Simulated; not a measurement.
Program: an electronic-structure code. Geometries: PBE0-D4/def2-TZVP. ΔE: electronic, gas phase. CCSD(T)/CBS adds triple-zeta CCSD(T) − MP2 to the extrapolated MP2 energy (def2 sets, frozen cores). This one scheme is used for every species. Functionals use def2-TZVPP. HSE06 is defined as in plane-wave codes. For Br outer-core shells are correlated without core-valence functions, which leaves a few kJ/mol of doubt a bond. Scalar relativity is left out up to krypton. One conformer a species, not always the lowest.

Reaction (formal loss of a carbene): `N=C(Br)CF` → `[CH]F` + `N=CBr`

```
           level  ΔE (eV)  difference from CCSD(T)/CBS
     LDA (SPW92)     4.78                         0.74
       revPBE-D4     4.11                         0.07
       r2SCAN-D4     4.30                         0.26
         PBE0-D4     4.30                         0.26
        BHLYP-D4     4.08                         0.04
         ωB97X-V     4.09                         0.05
        PBE-QIDH     4.31                         0.27
             PBE     4.15                         0.11
          r2SCAN     4.28                         0.24
           HSE06     4.23                         0.19
       CAM-B3LYP     4.05                         0.01
     HF/def2-SVP     3.72                        -0.32
   CCSD/def2-SVP     4.02                        -0.02
CCSD(T)/def2-SVP     4.04                         0.00
  MP2/def2-TZVPP     4.29                         0.25
   MP2/CBS(def2)     4.35                         0.31
     CCSD(T)/CBS     4.04                            0
```

Largest T1 diagnostic among the species: 0.018.

In def2-TZVPP, CCSD(T) changes the Hartree–Fock value by +0.45 eV (the triples alone add +0.04 eV) and MP2 changes it by +0.75 eV. The D4 term adds +0.12 eV with B3LYP and +0.07 eV with PBE0; it sums over pairs of atoms, weighted by their polarisabilities, and B3LYP, whose exchange is more repulsive, gets the larger term. From PBE to PBE0 (25 % exact exchange), in def2-TZVPP and without D4, ΔE moves by +0.08 eV.

CCSD(T)/CBS has its own doubt, a few kJ/mol and more with outer-core shells, so smaller differences from it don't rank the levels.

B3LYP here is the variant with VWN-RPA as its local correlation; programs differ in this.

Wall-clock times of runs on species here (3 to 8 atoms): revPBE-D4/def2-TZVPP single point (3 runs), 0.56 to 1.2 s each; BHLYP-D4/def2-TZVPP single point (3 runs), 0.61 to 1.9 s each; CCSD(T)/def2-SVP single point (3 runs), 0.46 to 4.7 s each; r2SCAN-D4/def2-TZVPP single point (3 runs), 1.1 to 3.2 s each; PBE0-D4/def2-TZVP relaxation (3 runs), 6 to 24 s each; PBE0-D4/def2-TZVP vibrational analysis (3 runs), 5.5 to 79 s each. They ran on 2 to 4 threads of AMD EPYC 7R13 or Arm Neoverse V2 (where recorded). Some hosts were shared, so the times are rough. The program was a development build.
